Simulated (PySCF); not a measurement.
B(H)2(Cl)(SH2) (BClH4S), SMILES BCl.S (of its parts, which are bonded in the computed structure), neutral, multiplicity 1.

Geometry: PBE0-D3(BJ)/def2-TZVP.

Method: PBE0-D3(BJ)/def2-TZVP in PySCF 2.14.0.

Frequencies are harmonic and unscaled.

Computed normal modes with their intensities:
```csv
mode,ν (cm⁻¹),IR (km/mol),moving atoms (share of kinetic energy)
1,204,4.8,"Cl 40 %, S 35 %, H 15 %, B 9 %"
2,226,13.1,H 89 %
3,380,26.5,"B 56 %, S 29 %, H 14 %"
4,470,2.1,H 97 %
5,610,27.2,"H 58 %, B 25 %, Cl 12 %"
6,726,36.3,"B 52 %, H 30 %, Cl 17 %"
7,831,0.2,"H 76 %, B 22 %"
8,968,0.6,H 96 %
9,1058,202.4,"H 86 %, B 13 %"
10,1154,32.4,"H 92 %, B 8 %"
11,1213,1.4,H 97 %
12,2528,102.7,H 95 %
13,2597,93.4,"H 88 %, B 12 %"
14,2687,4.1,H 97 %
15,2698,2.2,H 97 %
```
